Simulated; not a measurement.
Geometry optimisation, RKS PBE0/def2-SVP.

The input (input.yaml):

```yaml
crystal:
  periodic: [false, false, false]
  atoms:
    - { symbol: Ge, position_ang: [-0.037413, -0.117377, 0.033233] }
    - { symbol: F, position_ang: [-0.1956, -0.279041, 1.726098] }
    - { symbol: O, position_ang: [1.637089, -0.230562, -0.449194] }
    - { symbol: H, position_ang: [1.811312, -1.095662, -0.841396] }
    - { symbol: O, position_ang: [-0.792974, 1.360541, -0.512245] }
    - { symbol: H, position_ang: [-1.645754, 1.167304, -0.921902] }
    - { symbol: O, position_ang: [-0.923084, -1.489574, -0.627449] }
    - { symbol: H, position_ang: [-1.311978, -2.038929, 0.063517] }
    - { symbol: P, position_ang: [1.649308, 2.635051, 1.343771] }
    - { symbol: H, position_ang: [2.804867, 1.801265, 1.388351] }
    - { symbol: H, position_ang: [1.418814, 2.404822, -0.040867] }
    - { symbol: H, position_ang: [0.779512, 1.607761, 1.801483] }
basis:
  gaussian: { orbitals: def2-SVP }
hamiltonian:
  xc: pbe0
relax:
  f_tol: 0.03
  max_steps: 50
```

Run as:

```bash
$ dft run input.yaml --threads 4 --pin off --max-ram 5120MiB --backend cpu --events-out ev --progress --plain --runs-dir out
```

**Question.** Where does it end, and by what steps?

**Answer.** The run ended unconverged. The force dipped under the threshold on the way, but the program's further checks kept it going. After 49 steps the energy has fallen by 0.240 eV; H6 moved furthest, 1.57 Å.

```csv
step,energy less start (eV),largest force component (eV/Å),accepted
0,0.0000,0.987,yes
2,-0.1215,0.572,yes
4,-0.1502,0.149,yes
6,-0.1602,0.195,yes
8,-0.1774,0.065,yes
10,-0.1817,0.076,yes
12,-0.1840,0.065,yes
14,-0.1856,0.078,yes
16,-0.1863,0.109,yes
18,-0.1870,0.031,yes
20,-0.1875,0.114,yes
22,-0.1879,0.014,yes
24,-0.1882,0.028,yes
26,-0.1883,0.057,yes
28,-0.1887,0.094,yes
30,-0.1917,0.114,yes
32,-0.2020,0.163,yes
34,-0.2142,0.170,yes
36,-0.2182,0.165,yes
38,-0.2226,0.209,yes
40,-0.2283,0.223,yes
42,-0.2328,0.303,yes
44,-0.2366,0.073,yes
46,-0.2384,0.117,yes
48,-0.2395,0.122,yes
49,-0.2398,0.124,yes
```

```xyz
12
Properties=species:S:1:pos:R:3
Ge -0.062 -0.551 -0.088
F -0.172 -0.529 1.645
O 1.620 -0.684 -0.533
H 1.987 -1.560 -0.353
O -0.747 0.938 -0.680
H -0.311 1.711 -0.299
O -0.939 -1.936 -0.681
H -1.876 -1.921 -0.453
P 1.783 2.883 1.420
H 2.240 1.973 0.417
H 0.787 3.471 0.576
H 0.884 1.931 1.991
```

Time of the run: 100 s on 4 threads of Intel(R) Xeon(R) 6975P-C (Granite Rapids) (shared host), peak memory 0.41 GiB.
